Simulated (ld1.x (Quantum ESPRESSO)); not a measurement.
Pseudopotential generation for Cl: TM, LDA (PZ), scalar-relativistic.

The input file (ld1.x (Quantum ESPRESSO) 7.5):

```
&input
   title='Cl', zed=17., rel=1, dft='PZ', iswitch=3,
   config='[Ne] 3s1.75 3p5.25 3d-2',
   nld=3, rlderiv=0.85, eminld=-21.0, emaxld=5.0, deld=0.1
 /
 &inputp
   pseudotype=2, tm=.true., lloc=-1, rcloc=0.65,
   nlcc=.false.,
   file_pseudopw='Cl.UPF', file_wfcaegen='ae.wfc', file_wfcncgen='nc.wfc', file_beta='beta', file_chi='chi'
 /
3
2S  1  0   2.00   0.00  0.70  0.70  0.0
2P  2  1   6.00   0.00  0.55  0.55  0.0
3D  3  2  -2.00   0.20  0.75  0.75  0.0
 &test
   configts(1)='2s2 2p6 3s1.75 3p5.25'
 /
```

Command:

```bash
ld1.x < Cl.in > Cl.out
```

Resulting log (shortened: banner, matrices, multipoles, cross overlaps and the repeated all-electron block are left out):

```
Program LD1 v.7.5
     --------------------------- All-electron run ----------------------------

     Cl
     scalar relativistic calculation

     atomic number is 17.00
     dft =PZ   lsd =0 sic =0 latt =0  beta=0.20 tr2=1.0E-14
     Exchange-correlation= PZ
                           (   1   1   0   0   0   0   0)
     mesh =1157 r(mesh) = 101.16842 a.u. xmin = -7.00 dx = 0.01250
     1 Ry =  13.60569312 eV, c = 137.03599908

     n l     nl                  e(Ry)          e(Ha)          e(eV)
     1 0     1S 1( 2.00)      -201.5545      -100.7773     -2742.2891
     2 0     2S 1( 2.00)       -18.5264        -9.2632      -252.0649
     2 1     2P 1( 6.00)       -14.1091        -7.0545      -191.9638
     3 0     3S 1( 1.75)        -1.5333        -0.7666       -20.8611
     3 1     3P 1( 5.25)        -0.6499        -0.3249        -8.8418

     final scf error:  8.7E-15 reached in  30 iterations

     Etot =    -920.010365 Ry,    -460.005182 Ha,  -12517.378691 eV

     Ekin =     923.434032 Ry,     461.717016 Ha,   12563.960056 eV
     Encl =   -2196.343298 Ry,   -1098.171649 Ha,  -29882.772906 eV
     Eh   =     406.297396 Ry,     203.148698 Ha,    5527.957684 eV
     Exc  =     -53.398494 Ry,     -26.699247 Ha,    -726.523525 eV

     normalization and overlap integrals

     s(1S/1S) =  1.000000  <r> =   0.0912  <r2> =    0.0112  r(max) =   0.0596
     s(2S/2S) =  1.000000  <r> =   0.4460  <r2> =    0.2364  r(max) =   0.3649
     s(2P/2P) =  1.000000  <r> =   0.4077  <r2> =    0.2073  r(max) =   0.3025
     s(3S/3S) =  1.000000  <r> =   1.5336  <r2> =    2.7430  r(max) =   1.2735
     s(3P/3P) =  1.000000  <r> =   1.8382  <r2> =    4.0800  r(max) =   1.4252

     ------------------------ End of All-electron run ------------------------

     --------------------- Generating NC pseudopotential ---------------------

      Generating local potential from pseudized AE potential:
      Matching radius rcloc =   0.6500

      Local pseudo, rcloc= 0.648 Estimated cut-off energy=    56.62 Ry

      Wfc   2S  rcut= 0.699  Using Troullier-Martins method

      Wfc   2P  rcut= 0.544  Using Troullier-Martins method

      Wfc   3D  rcut= 0.753  Using Troullier-Martins method

     ------------------- End of pseudopotential generation -------------------

     Computing logarithmic derivative in   0.84837
     Computing logarithmic derivative in   0.84837
     Computing the partial wave expansion
     R is outside the sphere for l=    0 j= 0.00
     R is outside the sphere for l=    1 j= 0.00
     R is outside the sphere for l=    2 j= 0.00

     ---------------------- Testing the pseudopotential ----------------------

     Cl
     scalar relativistic calculation

     atomic number is 17.00   valence charge is 15.00
     dft =PZ   lsd =0 sic =0 latt =0  beta=0.20 tr2=1.0E-14
     mesh =1157 r(mesh) = 101.16842 xmin = -7.00 dx = 0.01250

     n l     nl             e AE (Ry)        e PS (Ry)    De AE-PS (Ry)
     1 0     2S   1( 2.00)      -18.52643      -18.52646        0.00003
     2 1     2P   1( 6.00)      -14.10908      -14.10949        0.00041
     2 0     3S   1( 1.75)       -1.53326       -1.52203       -0.01123  !
     3 1     3P   1( 5.25)       -0.64986       -0.63168       -0.01818  !

     eps = 5.5E-15  iter = 21

     Etot =    -920.010365 Ry,    -460.005182 Ha,  -12517.378691 eV
     Etotps =  -360.340708 Ry,    -180.170354 Ha,   -4902.685098 eV

     Ekin =     271.923035 Ry,     135.961517 Ha,    3699.701367 eV
     Encl =    -728.970181 Ry,    -364.485090 Ha,   -9918.144578 eV
     Ehrt =     242.800993 Ry,     121.400496 Ha,    3303.475799 eV
     Ecxc =     -31.871029 Ry,     -15.935514 Ha,    -433.627433 eV
     Epseu=    -114.223527 Ry,     -57.111763 Ha,   -1554.090252 eV

     ---------------------- End of pseudopotential test ----------------------
```

Generation and configuration tests took about 1.2 s on one core of a shared server CPU.

Transferability test of the new file with ld1.x, input:

```
&input
   title='Cl', zed=17., rel=1, dft='PZ', iswitch=2,
   config='[Ne] 3s1.75 3p5.25 3d-2'
 /
 &test
   file_pseudo='Cl.UPF', nconf=10,
   configts(1)='2s2 2p6 3s1.75 3p5.25',
   configts(2)='2s2 2p6 3s2 3p5',
   configts(3)='2s2 2p6 3s2 3p4',
   configts(4)='2s2 2p6 3s2 3p3',
   configts(5)='2s1 2p6 3s2 3p5',
   configts(6)='2s2 2p6 3s2 3p5.3',
   configts(7)='2s2 2p6 3s2 3p1',
   configts(8)='2s2 2p5 3s2 3p5',
   configts(9)='2s2 2p6 3s1.75 3p5.25', lsdts(9)=1,
   configts(10)='2s2 2p6 3s2 3p5', lsdts(10)=1
 /
```

```bash
ld1.x < Cl.test.in > Cl.test.out
```

Pseudopotential blocks of its output, shortened (energy terms left out):

```
     ---------------------- Testing the pseudopotential ----------------------

     n l     nl             e AE (Ry)        e PS (Ry)    De AE-PS (Ry)
     1 0     2S   1( 2.00)      -18.52643      -18.52646        0.00003
     2 1     2P   1( 6.00)      -14.10908      -14.10949        0.00041
     2 0     3S   1( 1.75)       -1.53326       -1.52203       -0.01123  !
     3 1     3P   1( 5.25)       -0.64986       -0.63168       -0.01818  !

     eps = 5.8E-15  iter = 21

     Etot =    -920.010365 Ry,    -460.005182 Ha,  -12517.378691 eV
     Etotps =  -360.340708 Ry,    -180.170354 Ha,   -4902.685099 eV

     ---------------------- End of pseudopotential test ----------------------

          ---------------------- Testing the pseudopotential ----------------------

     n l     nl             e AE (Ry)        e PS (Ry)    De AE-PS (Ry)
     1 0     2S   1( 2.00)      -18.50181      -18.49923       -0.00258
     2 1     2P   1( 6.00)      -14.08491      -14.08197       -0.00294
     2 0     3S   1( 2.00)       -1.52098       -1.50926       -0.01172  !
     3 1     3P   1( 5.00)       -0.63983       -0.62139       -0.01843  !

     eps = 6.6E-15  iter = 21

     Etot =    -920.230930 Ry,    -460.115465 Ha,  -12520.379635 eV
     Etotps =  -360.562983 Ry,    -180.281492 Ha,   -4905.709303 eV
     dEtot_ae =      -0.220565 Ry
     dEtot_ps =      -0.222275 Ry,   Delta E=       0.001710 Ry

     ---------------------- End of pseudopotential test ----------------------

          ---------------------- Testing the pseudopotential ----------------------

     n l     nl             e AE (Ry)        e PS (Ry)    De AE-PS (Ry)
     1 0     2S   1( 2.00)      -19.44226      -19.42569       -0.01657  !
     2 1     2P   1( 6.00)      -15.02786      -15.00954       -0.01831  !
     2 0     3S   1( 2.00)       -2.35650       -2.33564       -0.02086  !
     3 1     3P   1( 4.00)       -1.43407       -1.40505       -0.02902  !

     eps = 9.8E-15  iter = 14

     Etot =    -919.204028 Ry,    -459.602014 Ha,  -12506.407922 eV
     Etotps =  -359.559686 Ry,    -179.779843 Ha,   -4892.058746 eV
     dEtot_ae =       0.806337 Ry
     dEtot_ps =       0.781023 Ry,   Delta E=       0.025314 Ry

     ---------------------- End of pseudopotential test ----------------------

          ---------------------- Testing the pseudopotential ----------------------

     n l     nl             e AE (Ry)        e PS (Ry)    De AE-PS (Ry)
     1 0     2S   1( 2.00)      -20.54716      -20.51531       -0.03185  !
     2 1     2P   1( 6.00)      -16.13742      -16.10142       -0.03600  !
     2 0     3S   1( 2.00)       -3.29786       -3.26791       -0.02994  !
     3 1     3P   1( 3.00)       -2.33468       -2.29437       -0.04032  !

     eps = 9.1E-15  iter = 12

     Etot =    -917.327770 Ry,    -458.663885 Ha,  -12480.880132 eV
     Etotps =  -357.717863 Ry,    -178.858931 Ha,   -4866.999464 eV
     dEtot_ae =       2.682595 Ry
     dEtot_ps =       2.622846 Ry,   Delta E=       0.059749 Ry

     ---------------------- End of pseudopotential test ----------------------

          ---------------------- Testing the pseudopotential ----------------------

     n l     nl             e AE (Ry)        e PS (Ry)    De AE-PS (Ry)
     1 0     2S   1( 1.00)      -21.00382      -21.06546        0.06164  !
     2 1     2P   1( 6.00)      -16.69417      -16.74488        0.05071  !
     2 0     3S   1( 2.00)       -2.57840       -2.56564       -0.01276  !
     3 1     3P   1( 5.00)       -1.60870       -1.57597       -0.03273  !

     eps = 4.4E-17  iter = 14

     Etot =    -900.501031 Ry,    -450.250515 Ha,  -12251.940684 eV
     Etotps =  -340.802860 Ry,    -170.401430 Ha,   -4636.859135 eV
     dEtot_ae =      19.509334 Ry
     dEtot_ps =      19.537848 Ry,   Delta E=      -0.028514 Ry

     ---------------------- End of pseudopotential test ----------------------

          ---------------------- Testing the pseudopotential ----------------------

     n l     nl             e AE (Ry)        e PS (Ry)    De AE-PS (Ry)
     1 0     2S   1( 2.00)      -18.25694      -18.25842        0.00148
     2 1     2P   1( 6.00)      -13.83967      -13.84102        0.00135
     2 0     3S   1( 2.00)       -1.29614       -1.28731       -0.00884  !
     3 1     3P   1( 5.30)       -0.42695       -0.41166       -0.01529  !

     eps = 7.9E-15  iter = 22

     Etot =    -920.390592 Ry,    -460.195296 Ha,  -12522.551944 eV
     Etotps =  -360.717603 Ry,    -180.358801 Ha,   -4907.813010 eV
     dEtot_ae =      -0.380227 Ry
     dEtot_ps =      -0.376895 Ry,   Delta E=      -0.003333 Ry

     ---------------------- End of pseudopotential test ----------------------

          ---------------------- Testing the pseudopotential ----------------------

     n l     nl             e AE (Ry)        e PS (Ry)    De AE-PS (Ry)
     1 0     2S   1( 2.00)      -23.17887      -23.11016       -0.06871  !
     2 1     2P   1( 6.00)      -18.78624      -18.70493       -0.08131  !
     2 0     3S   1( 2.00)       -5.42404       -5.37424       -0.04980  !
     3 1     3P   1( 1.00)       -4.38710       -4.31996       -0.06713  !

     eps = 6.5E-15  iter = 14

     Etot =    -910.656609 Ry,    -455.328305 Ha,  -12390.114366 eV
     Etotps =  -351.152502 Ry,    -175.576251 Ha,   -4777.673184 eV
     dEtot_ae =       9.353755 Ry
     dEtot_ps =       9.188206 Ry,   Delta E=       0.165549 Ry

     ---------------------- End of pseudopotential test ----------------------

          ---------------------- Testing the pseudopotential ----------------------

     n l     nl             e AE (Ry)        e PS (Ry)    De AE-PS (Ry)
     1 0     2S   1( 2.00)      -21.12349      -21.16985        0.04636  !
     2 1     2P   1( 5.00)      -16.86963      -16.86203       -0.00760  !
     2 0     3S   1( 2.00)       -2.58022       -2.56922       -0.01100  !
     3 1     3P   1( 5.00)       -1.61303       -1.57798       -0.03505  !

     eps = 4.2E-15  iter = 19

     Etot =    -904.783537 Ry,    -452.391769 Ha,  -12310.207151 eV
     Etotps =  -345.117097 Ry,    -172.558548 Ha,   -4695.557313 eV
     dEtot_ae =      15.226827 Ry
     dEtot_ps =      15.223611 Ry,   Delta E=       0.003216 Ry

     ---------------------- End of pseudopotential test ----------------------

          ---------------------- Testing the pseudopotential ----------------------

     n l     nl             e AE (Ry)        e PS (Ry)    De AE-PS (Ry)
     1 0     2S   1( 1.00)      -18.53237      -18.53304        0.00067
     2 1     2P   1( 3.00)      -14.11629      -14.11691        0.00063
     2 0     3S   1( 1.00)       -1.56384       -1.55257       -0.01127  !
     3 1     3P   1( 3.00)       -0.67638       -0.65799       -0.01839  !
     1 0     2S   2( 1.00)      -18.51607      -18.51542       -0.00066
     2 1     2P   2( 3.00)      -14.09735      -14.09753        0.00018
     2 0     3S   2( 0.75)       -1.49789       -1.48668       -0.01121  !
     3 1     3P   2( 2.25)       -0.61943       -0.60148       -0.01796  !

     eps = 8.7E-15  iter = 19

     Etot =    -920.025143 Ry,    -460.012571 Ha,  -12517.579758 eV
     Etotps =  -360.355403 Ry,    -180.177702 Ha,   -4902.885033 eV
     dEtot_ae =      -0.014778 Ry
     dEtot_ps =      -0.014695 Ry,   Delta E=      -0.000083 Ry

     ---------------------- End of pseudopotential test ----------------------

          ---------------------- Testing the pseudopotential ----------------------

     n l     nl             e AE (Ry)        e PS (Ry)    De AE-PS (Ry)
     1 0     2S   1( 1.00)      -18.50615      -18.50429       -0.00186
     2 1     2P   1( 3.00)      -14.09090      -14.08791       -0.00299
     2 0     3S   1( 1.00)       -1.54928       -1.53742       -0.01186  !
     3 1     3P   1( 3.00)       -0.66499       -0.64630       -0.01869  !
     1 0     2S   2( 1.00)      -18.49228      -18.48896       -0.00332
     2 1     2P   2( 3.00)      -14.07363      -14.07077       -0.00287
     2 0     3S   2( 1.00)       -1.48747       -1.47587       -0.01160  !
     3 1     3P   2( 2.00)       -0.61024       -0.59206       -0.01818  !

     eps = 3.1E-15  iter = 21

     Etot =    -920.244599 Ry,    -460.122300 Ha,  -12520.565618 eV
     Etotps =  -360.576526 Ry,    -180.288263 Ha,   -4905.893565 eV
     dEtot_ae =      -0.234235 Ry
     dEtot_ps =      -0.235818 Ry,   Delta E=       0.001583 Ry

     ---------------------- End of pseudopotential test ----------------------
```
